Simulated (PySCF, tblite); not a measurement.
Isomers of C6H14OSSi, one GFN2-xTB conformer each. Single-point energies are computed at PBE0/pcSseg-1 (PySCF, gas phase, no added dispersion term), electronic only.

```tsv
SMILES	GFN2-xTB relative energy (kJ/mol)
C=CSCO[Si](C)(C)C	172.3
CO[C@@H]1[C@@H](C)[Si@H]1CSC	363.0
CC(C)/C([SiH3])=C/[S@](C)=O	263.2
CCC[C@@H]1CS[C@H]1O[SiH3]	0.0
```

Conformers: `[CH2:1]=[CH:2][S:3][CH2:4][O:5][Si:6]([CH3:7])([CH3:8])[CH3:9]` with C1–C2–S3–C4 -8°, C2–S3–C4–O5 67°, S3–C4–O5–Si6 60°; `[CH3:1][O:2][C@@H:3]1[C@@H:4]([CH3:5])[Si@H:6]1[CH2:7][S:8][CH3:9]` with C1–O2–C3–C4 158°, C4–Si6–C7–S8 165°, Si6–C7–S8–C9 -66°; `[CH3:1][CH:2]([CH3:3])/[C:4]([SiH3:5])=[CH:6]/[S@:7]([CH3:8])=[O:9]` with C1–C2–C4–Si5 -63°, C4–C6–S7–C8 101°; `[CH3:1][CH2:2][CH2:3][C@@H:4]1[CH2:5][S:6][C@H:7]1[O:8][SiH3:9]` with C1–C2–C3–C4 -178°, C2–C3–C4–C5 179°, S6–C7–O8–Si9 -58°, C3–C4–C5–S6 -136°, C4–C5–S6–C7 11°, C5–S6–C7–O8 -130°, C3–C4–C7–S6 136°.

**Question.** What does PBE0/pcSseg-1 give for the same structures?

**Answer.** 
```csv
SMILES,PBE0/pcSseg-1 E (Eh),PBE0/pcSseg-1 (kJ/mol),GFN2-xTB (kJ/mol),point group
C=CSCO[Si](C)(C)C,-999.31555,0.0,172.3,C1
CCC[C@@H]1CS[C@H]1O[SiH3],-999.27928,95.2,0.0,C1
CO[C@@H]1[C@@H](C)[Si@H]1CSC,-999.21727,258.0,363.0,C1
CC(C)/C([SiH3])=C/[S@](C)=O,-999.19608,313.7,263.2,C1
```

GFN2-xTB puts CCC[C@@H]1CS[C@H]1O[SiH3] lowest instead; measured from each level's own lowest isomer, the values differ by up to 172.3 kJ/mol (C=CSCO[Si](C)(C)C: 172.3 against 0.0). As drawn, the lowest has an Si–O bond, which the highest lacks; the highest has an S=O bond, which the lowest lacks.

**Question.** Which frontier levels, dipoles and rotational constants go with these structures?

**Answer.** 
```tsv
SMILES	HOMO (eV, PBE0/pcSseg-1)	LUMO (eV)	dipole (D)	A, B, C (MHz)
C=CSCO[Si](C)(C)C	-6.39	0.17	0.66	1768, 752.6, 688.7
CCC[C@@H]1CS[C@H]1O[SiH3]	-6.44	-0.10	1.54	1419, 735.0, 508.9
CO[C@@H]1[C@@H](C)[Si@H]1CSC	-6.21	0.34	1.41	1493, 717.3, 536.5
CC(C)/C([SiH3])=C/[S@](C)=O	-6.93	-0.83	4.25	1951, 738.8, 665.1
```

**Question.** What happens when harmonic zero-point energies from GFN2-xTB frequencies are added?

**Answer.** 
```
                      SMILES  ZPE (kJ/mol)  electronic (kJ/mol)  with ZPE (kJ/mol)
           C=CSCO[Si](C)(C)C         486.3                  0.0                0.0
   CCC[C@@H]1CS[C@H]1O[SiH3]         486.1                 95.2               95.0
CO[C@@H]1[C@@H](C)[Si@H]1CSC         485.9                258.0              257.6
 CC(C)/C([SiH3])=C/[S@](C)=O         476.3                313.7              303.6
```

The zero-point energies span 10.0 kJ/mol. The order is unchanged.

Wall times with 23 atoms in the input: PBE0/pcSseg-1 NMR shielding in PySCF (4 runs), 54 s to 2.6 min each. They ran on one thread of various Arm Neoverse and Intel Xeon processors. The times give a sense of scale. The hosts were shared, so the times are rough.
